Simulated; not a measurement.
def2 core potentials replace the inner electrons of Sn.

# [(CH3Sn)12O14(OH)6]2+ (charge 2, multiplicity 1)

Calculation: PBE0-D3(BJ)/def2-SVP // PBE-D3(BJ)/def2-SVP.

- HOMO: -12.28 eV
- LUMO: -6.70 eV
- HOMO–LUMO gap: 5.58 eV
- vertical electron affinity (Delta-SCF): 5.78 eV
- total energy: -4555.7091 Ha

```xyz
86

Sn     3.2569     0.0086    -0.2065
Sn     1.6235     2.8332     0.2090
Sn    -1.6413     2.8354    -0.2142
Sn    -3.2745     0.0033     0.2051
Sn    -1.6375    -2.8212    -0.2201
Sn     1.6256    -2.8202     0.1935
O      2.5767     1.3445     1.3208
O     -0.1421     2.9163     1.3205
O     -2.4513     1.5737     1.3080
O     -2.4477    -1.5667     1.3025
O     -0.1365    -2.9049     1.3076
O      2.5753    -1.3347     1.3135
Sn     1.9593     0.0023     2.8927
Sn    -1.0023     1.7059     2.8878
Sn    -0.9985    -1.7017     2.8834
O     -0.0078     0.0031     2.0754
O      0.8960     1.5746     3.9496
O     -1.9716    -0.0021     3.8464
O      0.8978    -1.5744     3.9460
O      2.4471     1.5766    -1.3196
O      0.1310     2.9065    -1.3126
O     -2.5891     1.3369    -1.3171
O     -2.5946    -1.3344    -1.3305
O      0.1277    -2.9001    -1.3329
O      2.4459    -1.5569    -1.3264
Sn     0.9729     1.7205    -2.8944
Sn    -1.9786     0.0169    -2.8976
Sn     0.9793    -1.6931    -2.9049
O     -0.0062     0.0089    -2.0866
O     -0.9863     1.7117    -3.8558
O     -0.9146    -1.5599    -3.9607
O      1.8119     0.0157    -3.9579
C      5.3922     0.0068    -0.3399
H      5.7667    -0.9560     0.0529
H      5.7772     0.8473     0.2661
H      5.6828     0.1316    -1.3989
C      2.6946     4.6799     0.3466
H      2.9368     4.8733     1.4074
H      2.0544     5.4855    -0.0568
H      3.6212     4.5879    -0.2491
C     -2.7087     4.6819    -0.3660
H     -3.6476     4.5880     0.2096
H     -2.9253     4.8718    -1.4331
H     -2.0770     5.4869     0.0513
C     -5.4072     0.0021     0.3582
H     -5.7891    -0.9364    -0.0832
H     -5.7955     0.8767    -0.1949
H     -5.6792     0.0672     1.4275
C     -2.6998    -4.6730    -0.3569
H     -2.7688    -4.9671    -1.4200
H     -3.7089    -4.5281     0.0701
H     -2.1428    -5.4353     0.2181
C      2.6963    -4.6678     0.3258
H      2.1792    -5.4125    -0.3066
H      2.7052    -4.9991     1.3802
H      3.7273    -4.5025    -0.0364
C      3.7591    -0.0006     4.0681
H      4.3445    -0.9004     3.8042
H      3.4894    -0.0140     5.1400
H      4.3346     0.9113     3.8245
C     -1.8931     3.2569     4.0800
H     -1.6738     3.0728     5.1480
H     -2.9838     3.2404     3.9013
H     -1.4652     4.2252     3.7616
C     -1.8867    -3.2650     4.0615
H     -1.4463    -4.2282     3.7451
H     -2.9753    -3.2585     3.8715
H     -1.6806    -3.0820     5.1322
H      1.3311     2.3261     4.3943
H     -2.1060    -0.0037     4.8135
H      1.3343    -2.3283     4.3852
C      1.8808     3.2723    -4.0726
H      2.9368     3.3697    -3.7608
H      1.3336     4.2124    -3.8777
H      1.8199     3.0052    -5.1437
C     -3.7679     0.0107    -4.0890
H     -4.3868    -0.8511    -3.7771
H     -3.4986    -0.0767    -5.1582
H     -4.3052     0.9587    -3.9018
C      1.8829    -3.2492    -4.0810
H      1.7615    -3.0074    -5.1528
H      1.3801    -4.2036    -3.8395
H      2.9544    -3.3072    -3.8153
H     -1.0537     1.8307    -4.8226
H     -1.3469    -2.3126    -4.4059
H      2.6826     0.0156    -4.3980
```
Charge +2, spin multiplicity 1.
